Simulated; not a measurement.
Reactions of CH₁₀AlBSi₂ (`C[SiH2][B]([AlH2])[SiH3]`).

Calculated with an electronic-structure code (gas phase, PBE0-D4/def2-TZVP geometries, no zero-point term in ΔE). CCSD(T)/CBS adds triple-zeta CCSD(T) − MP2 to the extrapolated MP2 energy (def2 sets, frozen cores). This one scheme is used for every species. DFT in def2-TZVPP. Triplets are unrestricted, without spin–orbit coupling. One conformer a species, not always the lowest.

```tsv
reaction	HF/CBS(def2) (eV)	ωB97M-V (eV)	r2SCAN-D4 (eV)	CCSD(T)/CBS(def2) (eV)
`C[SiH2][B]([AlH2])[SiH3]` + H₂ → `C[SiH2]B[SiH3]` + `[AlH3]`	-0.53	-0.21	-0.08	-0.15
`C[SiH2][B]([AlH2])[SiH3]` + `N=CCl` → `C/N=C/Cl` + `[AlH2][B]([SiH3])[SiH3]`	0.49	0.59	0.58	0.59
`C[SiH2][B]([AlH2])[SiH3]` + H₂ → `[AlH2][B]([SiH3])[SiH3]` + CH₄	-0.55	-0.31	-0.30	-0.30
`C[SiH2][B]([AlH2])[SiH3]` + CH₄ → `C[SiH2][B](C)[AlH2]` + SiH₄	0.06	0.10	0.19	0.16
`C[SiH2][B]([AlH2])[SiH3]` + H₂S → `[AlH2][SH]` + `C[SiH2]B[SiH3]`	-1.41	-1.28	-1.24	-1.25
`C[SiH2][B]([AlH2])[SiH3]` + `[SiH3]N[SiH3]` → `[AlH2][N]([SiH3])[SiH3]` + `C[SiH2]B[SiH3]`	-1.17	-1.14	-1.07	-1.12
`C[SiH2][B]([AlH2])[SiH3]` → `[AlH2][B]([SiH3])[SiH3]` + `[CH2]` (triplet)	3.33	4.94	4.69	4.92
`C[SiH2][B]([AlH2])[SiH3]` + `C[CH2][AlH2]` → `C[CH2][AlH][CH3]` + `[AlH2][B]([SiH3])[SiH3]`	-0.04	-0.07	-0.08	-0.06
`C[SiH2][B]([AlH2])[SiH3]` + `OC=S` → `[AlH2][O]C=S` + `C[SiH2]B[SiH3]`	-1.72	-1.46	-1.37	-1.44
`C[SiH2][B]([AlH2])[SiH3]` + `O[SiH3]` → `[AlH2][B]([SiH3])O[SiH3]` + `C[SiH3]`	-1.27	-1.28	-1.18	-1.19
```

Largest T1 diagnostic: 0.018, for `[AlH2][O]C=S`.

Wall-clock times of runs on species here (2 to 15 atoms): PBE0-D4/def2-TZVPP single point (22 runs), 0.05 to 5.5 s each; PBE0-D4/def2-TZVP vibrational analysis (18 runs), 0.15 s to 2.8 min each. They ran on 2 to 4 threads of various AMD EPYC, Arm Neoverse and Intel Xeon processors (where recorded). Some hosts were shared, and the program was a development build.
